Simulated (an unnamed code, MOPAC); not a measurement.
Molecule: CH$_{7}$OSi$_{2}$, net charge 0, doublet state. SMILES: C[SiH]O[SiH3]

Atoms: C1, Si2, O3, Si4, H5, H6, H7, H8, H9, H10, H11. Bonds: C1-Si2, C1-H5, C1-H6, C1-H7, Si2-O3, Si2-H8, O3-Si4, Si4-H9, Si4-H10, Si4-H11.

Bond lengths (Å) and angles (degrees) optimised at PM6 with MOPAC; MNDO with MOPAC; HF/STO-3G with the unnamed code; B3LYP/LANL2DZ with the unnamed code, each started from the B3LYP-D3(BJ)/def2-TZVP structure (unnamed code) of the last column. A row stands for all coordinates that are equal there; 13 of 25 kinds are shown. No wavenumbers were computed at MNDO, HF/STO-3G, B3LYP/LANL2DZ, so these may be saddle points.

```tsv
coordinate	PM6	MNDO	HF/STO-3G	B3LYP/LANL2DZ	B3LYP-D3(BJ)/def2-TZVP
C1-Si2	1.848	1.801	1.869	1.898	1.874
C1-H5	1.101	1.108	1.083	1.099	1.094
C1-H6	1.101	1.106	1.082	1.096	1.091
C1-H7	1.107	1.107	1.083	1.097	1.092
Si2-O3	1.661	1.607	1.665	1.676	1.648
Si2-H8	1.461	1.384	1.437	1.501	1.496
O3-Si4	1.662	1.614	1.659	1.670	1.639
Si4-H9	1.464	1.386	1.426	1.488	1.481
C1-Si2-O3	117.1	112.0	106.6	109.7	108.3
Si2-O3-Si4	176.6	174.4	124.4	172.4	147.6
Si2-C1-H5	113.1	112.2	111.3	110.3	109.9
Si2-C1-H6	112.6	112.3	111.9	111.3	111.3
Si2-C1-H7	108.3	111.1	111.0	110.6	110.4
```

Mean signed difference of all 10 bond lengths from B3LYP-D3(BJ)/def2-TZVP: PM6 -0.004 Å, MNDO -0.049 Å, HF/STO-3G -0.022 Å, B3LYP/LANL2DZ 0.012 Å.
